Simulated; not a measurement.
Born–Oppenheimer molecular dynamics of ClH5SSn (8 atoms, charge 0, multiplicity 1). It starts at the highest image of a converged band. Of that band: A vibrational analysis at the climbing image gives 2 clearly imaginary modes (903i, 134i cm⁻¹): a point of higher order, so a lower path passes nearby.

Method: RKS BHLYP/def2-SVP.

| Quantity | Value |
| --- | --- |
| ensemble | NVE (velocity Verlet) |
| time step | 0.5 fs |
| steps asked | 200 |
| starting velocities drawn for | 100 K |
| seed | 7644 |

Frames 2.5 fs apart, positions in Å, forces in eV/Å.

Velocities at 45 fs (Å/ps):

```
Sn 2.56 -0.85 3.52
Cl 3.81 1.69 -11.70
H -2.11 -6.27 -23.66
H 3.05 1.49 16.36
H 6.11 0.03 -5.72
S -12.97 1.17 0.40
H -19.94 4.68 -1.28
H -10.06 3.22 -1.73
```

```xyz
8
Properties=species:S:1:pos:R:3:forces:R:3 time_fs=45 energy_less_start_eV=-0.686 T=985
Sn -0.213 0.071 -0.163 0.88 -0.64 0.98
Cl -0.034 -0.352 2.382 0.13 0.34 -1.38
H 1.458 0.343 -0.398 0.13 -0.11 0.06
H -0.952 1.415 -0.876 -0.02 0.21 0.00
H -0.682 -1.442 -0.831 0.01 0.26 0.11
S -2.885 0.270 0.915 -1.24 -0.63 0.39
H -3.301 -0.987 0.594 0.11 0.52 0.17
H -2.629 -0.041 2.205 0.00 0.04 -0.35
8
Properties=species:S:1:pos:R:3:forces:R:3 time_fs=47.5 energy_less_start_eV=-0.791 T=1120
Sn -0.206 0.069 -0.154 0.91 -0.59 0.78
Cl -0.024 -0.348 2.352 0.11 0.33 -1.27
H 1.458 0.324 -0.455 0.16 -0.09 0.11
H -0.946 1.426 -0.835 -0.04 0.23 0.03
H -0.667 -1.434 -0.841 -0.06 0.21 0.13
S -2.918 0.273 0.916 -1.10 -0.13 0.14
H -3.349 -0.962 0.596 -0.01 0.12 0.11
H -2.654 -0.032 2.192 0.04 -0.07 -0.02
8
Properties=species:S:1:pos:R:3:forces:R:3 time_fs=50 energy_less_start_eV=-0.882 T=1238
Sn -0.199 0.066 -0.145 1.01 -0.23 0.52
Cl -0.014 -0.343 2.320 0.10 0.30 -1.08
H 1.466 0.300 -0.506 0.06 -0.08 0.16
H -0.941 1.450 -0.792 0.03 0.10 0.11
H -0.656 -1.414 -0.844 -0.18 0.01 0.06
S -2.954 0.275 0.918 -0.87 0.56 -0.06
H -3.397 -0.931 0.604 -0.23 -0.50 -0.03
H -2.676 -0.028 2.179 0.09 -0.17 0.32
8
Properties=species:S:1:pos:R:3:forces:R:3 time_fs=52.5 energy_less_start_eV=-0.973 T=1354
Sn -0.192 0.064 -0.135 1.09 0.17 0.19
Cl -0.004 -0.337 2.285 0.09 0.25 -0.79
H 1.477 0.272 -0.547 -0.08 -0.06 0.20
H -0.935 1.479 -0.742 0.12 -0.07 0.19
H -0.656 -1.394 -0.844 -0.28 -0.17 -0.01
S -2.991 0.278 0.919 -0.80 0.36 0.08
H -3.458 -0.926 0.611 -0.17 -0.35 0.01
H -2.695 -0.034 2.181 0.03 -0.12 0.13
8
Properties=species:S:1:pos:R:3:forces:R:3 time_fs=55 energy_less_start_eV=-1.050 T=1454
Sn -0.183 0.061 -0.125 1.07 0.30 -0.22
Cl 0.006 -0.331 2.249 0.10 0.18 -0.38
H 1.484 0.239 -0.575 -0.14 -0.04 0.22
H -0.922 1.504 -0.682 0.15 -0.15 0.20
H -0.672 -1.382 -0.844 -0.30 -0.18 -0.02
S -3.030 0.282 0.921 -0.89 -0.41 0.32
H -3.529 -0.940 0.618 0.09 0.30 0.16
H -2.711 -0.045 2.190 -0.07 0.00 -0.27
8
Properties=species:S:1:pos:R:3:forces:R:3 time_fs=57.5 energy_less_start_eV=-1.113 T=1535
Sn -0.175 0.059 -0.116 0.91 0.12 -0.72
Cl 0.016 -0.325 2.213 0.11 0.08 0.15
H 1.484 0.204 -0.592 -0.08 -0.03 0.17
H -0.901 1.521 -0.610 0.10 -0.09 0.14
H -0.706 -1.381 -0.845 -0.24 0.02 0.05
S -3.070 0.285 0.923 -0.90 -0.63 0.33
H -3.594 -0.938 0.634 0.17 0.48 0.16
H -2.732 -0.057 2.185 -0.08 0.05 -0.29
8
Properties=species:S:1:pos:R:3:forces:R:3 time_fs=60 energy_less_start_eV=-1.154 T=1588
Sn -0.166 0.056 -0.106 0.67 -0.15 -1.27
Cl 0.027 -0.319 2.177 0.13 -0.06 0.81
H 1.478 0.168 -0.598 0.05 -0.02 0.09
H -0.873 1.533 -0.529 0.01 0.06 0.05
H -0.754 -1.378 -0.843 -0.13 0.24 0.14
S -3.112 0.287 0.926 -0.73 -0.07 0.10
H -3.651 -0.911 0.659 -0.04 -0.01 -0.01
H -2.756 -0.067 2.164 0.04 0.00 0.10
8
Properties=species:S:1:pos:R:3:forces:R:3 time_fs=62.5 energy_less_start_eV=-1.141 T=1572
Sn -0.156 0.054 -0.098 0.42 -0.21 -1.88
Cl 0.038 -0.312 2.143 0.17 -0.22 1.60
H 1.476 0.130 -0.599 0.16 -0.01 -0.01
H -0.845 1.548 -0.446 -0.06 0.16 -0.04
H -0.809 -1.361 -0.833 -0.04 0.33 0.15
S -3.156 0.288 0.929 -0.50 0.48 0.00
H -3.712 -0.885 0.684 -0.28 -0.50 -0.16
H -2.779 -0.076 2.148 0.13 -0.03 0.34
8
Properties=species:S:1:pos:R:3:forces:R:3 time_fs=65 energy_less_start_eV=-1.111 T=1533
Sn -0.146 0.051 -0.090 0.26 0.09 -2.52
Cl 0.049 -0.306 2.111 0.23 -0.40 2.46
H 1.483 0.092 -0.600 0.14 0.00 -0.07
H -0.820 1.573 -0.365 -0.03 0.10 -0.10
H -0.867 -1.326 -0.814 -0.02 0.24 0.07
S -3.200 0.291 0.932 -0.50 0.09 0.20
H -3.786 -0.884 0.700 -0.13 -0.18 -0.09
H -2.795 -0.087 2.150 0.04 0.06 0.05
8
Properties=species:S:1:pos:R:3:forces:R:3 time_fs=67.5 energy_less_start_eV=-1.038 T=1439
Sn -0.136 0.049 -0.084 0.21 0.61 -3.18
Cl 0.060 -0.301 2.083 0.30 -0.58 3.32
H 1.497 0.054 -0.605 0.00 0.01 -0.09
H -0.797 1.602 -0.289 0.06 -0.08 -0.15
H -0.927 -1.276 -0.792 -0.06 0.05 -0.07
S -3.246 0.294 0.936 -0.62 -0.55 0.40
H -3.868 -0.892 0.711 0.20 0.41 0.05
H -2.808 -0.094 2.154 -0.09 0.14 -0.29
8
Properties=species:S:1:pos:R:3:forces:R:3 time_fs=70 energy_less_start_eV=-0.952 T=1328
Sn -0.127 0.046 -0.079 0.19 1.04 -3.78
Cl 0.072 -0.297 2.061 0.37 -0.75 4.09
H 1.512 0.016 -0.616 -0.16 0.01 -0.09
H -0.769 1.627 -0.223 0.12 -0.22 -0.21
H -0.989 -1.223 -0.773 -0.08 -0.10 -0.17
S -3.292 0.295 0.940 -0.59 -0.47 0.29
H -3.939 -0.879 0.724 0.23 0.40 0.08
H -2.827 -0.093 2.144 -0.08 0.08 -0.21
8
Properties=species:S:1:pos:R:3:forces:R:3 time_fs=72.5 energy_less_start_eV=-0.885 T=1242
Sn -0.117 0.045 -0.076 0.07 1.14 -4.26
Cl 0.085 -0.294 2.046 0.42 -0.89 4.64
H 1.517 -0.021 -0.632 -0.23 0.01 -0.09
H -0.735 1.640 -0.169 0.12 -0.20 -0.27
H -1.057 -1.176 -0.764 0.00 -0.09 -0.17
S -3.340 0.296 0.945 -0.37 0.29 -0.02
H -3.999 -0.845 0.741 -0.07 -0.18 0.00
H -2.849 -0.089 2.123 0.05 -0.07 0.17
```

Of the whole run (100 fs, mean temperature of the second half 1514 K): The conserved energy stayed within 0.029 meV per atom of its start (net change 0.0035 meV per atom), so the integration is sound. The kinetic energy rose, since the run started high on the potential surface and went downhill. It ends in pieces (ClH3Sn + H2S), so much of that is their flight and rotation, not heat. A run of 0.1 ps of so small a system gives no equilibrium averages. The orbitals stay closed-shell, which can raise the energy where a bond breaks towards radicals; this wasn't checked here.

Run time: 7.9 min on 2 threads of Arm Neoverse V1, with other jobs on the host, peak memory 0.19 GiB.
